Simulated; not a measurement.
Someone proposes this structure and relaxes it. AlI2 (intended: SMILES [I][Al][I]), every atom displaced at random, sigma 0.20 A.

```xyz
3

Al    -0.0022    -0.0410     0.0197
I     -0.1984     1.9159    -1.4222
I      0.2006    -1.8749     1.4025
```
Charge 0, spin multiplicity 2.

Method: B3LYP (VWN5)/def2-TZVP with def2 ECPs, unrestricted.

After 10 energy evaluations the energy has fallen by 23.9 kcal/mol and the intended bonds are there. The end point (C2v): minimum.

Final geometry:
```xyz
3

Al    -0.4625    -0.4389    -0.5201
I      0.0432     1.9717    -1.0516
I      0.4193    -1.5327     1.5717
```

At the end point <S²> = 0.75. Spin–orbit coupling is left out, which matters for heavy atoms. Bonds are judged by distance (1.2 times the sum of covalent radii, 1.32 for bridging hydrogen, 1.5 where pieces are held stiffly; atoms across a flat four-ring of two O, N, S or halogen bridges, and doubly bridged s-block atoms, are not joined).
